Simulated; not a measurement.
Relaxation of CH₅ClFNSi₂ (11 atoms, charge 0, multiplicity 1), to a largest force component of 0.02 eV/Å in at most 50 steps.

These are results of an electronic-structure code, UKS BLYP/STO-3G, not measurements.

```xyz
11
Properties=species:S:1:pos:R:3:forces:R:3
F -1.630 -1.475 0.709 -1.23 -1.07 2.72
C -1.292 -0.848 -0.473 0.01 1.10 -0.13
Si 0.536 -0.905 -0.607 1.52 -2.73 -3.54
N 1.429 -0.125 0.579 2.25 -4.34 0.82
Si 1.046 1.376 0.983 -1.17 5.62 4.16
Cl 1.168 2.748 -0.552 -0.16 0.88 -1.43
H -1.725 -1.406 -1.284 -0.89 -0.53 -1.86
H -1.646 0.190 -0.498 -0.88 0.91 -0.24
H 1.041 -0.376 -1.863 -0.30 0.29 -0.46
H 1.465 -0.722 1.426 0.73 -0.22 0.55
H -0.325 1.486 1.601 0.11 0.11 -0.58
```

Q: Where does it end, and by what steps?

A: It did not converge within its limit. Limits of this set-up: minimal basis. After 49 steps the energy has fallen by 2.654 eV; Cl6 moved furthest, 2.60 Å.

| step | energy less start (eV) | largest force component (eV/Å) | accepted |
| --- | --- | --- | --- |
| 0 | 0.0000 | 5.624 | yes |
| 2 | -1.5642 | 0.982 | yes |
| 4 | -1.6383 | 0.377 | yes |
| 6 | -1.7519 | 1.523 | yes |
| 8 | -1.9474 | 0.702 | yes |
| 10 | -2.0864 | 0.359 | yes |
| 12 | -2.2097 | 0.295 | yes |
| 14 | -2.2919 | 0.424 | yes |
| 16 | -2.3552 | 0.461 | yes |
| 18 | -2.4026 | 0.407 | yes |
| 20 | -2.4945 | 0.247 | yes |
| 22 | -2.5501 | 0.468 | yes |
| 24 | -2.5980 | 0.352 | yes |
| 26 | -2.6210 | 0.401 | yes |
| 28 | -2.6336 | 0.164 | yes |
| 30 | -2.6397 | 0.123 | yes |
| 32 | -2.6429 | 0.079 | yes |
| 34 | -2.6443 | 0.068 | yes |
| 36 | -2.6450 | 0.040 | yes |
| 38 | -2.6453 | 0.100 | yes |
| 40 | -2.6457 | 0.026 | yes |
| 42 | -2.6462 | 0.056 | yes |
| 44 | -2.6476 | 0.121 | yes |
| 46 | -2.6506 | 0.147 | yes |
| 48 | -2.6543 | 0.234 | yes |
| 49 | -2.6391 | 0.698 | no |

```xyz
11
Properties=species:S:1:pos:R:3
F -1.952 -1.623 -1.695
C -1.380 -0.593 -0.912
Si 0.020 -1.240 0.302
N 1.217 -0.003 0.536
Si 1.248 1.797 0.508
Cl -0.821 2.210 1.039
H -0.889 0.165 -1.583
H -2.171 -0.044 -0.345
H 0.724 -2.343 -0.384
H 2.185 -0.402 0.719
H 1.885 2.018 1.836
```

The run took 4.9 min on 1 thread of Arm Neoverse V1, with other jobs on the host, peak memory 0.21 GiB.
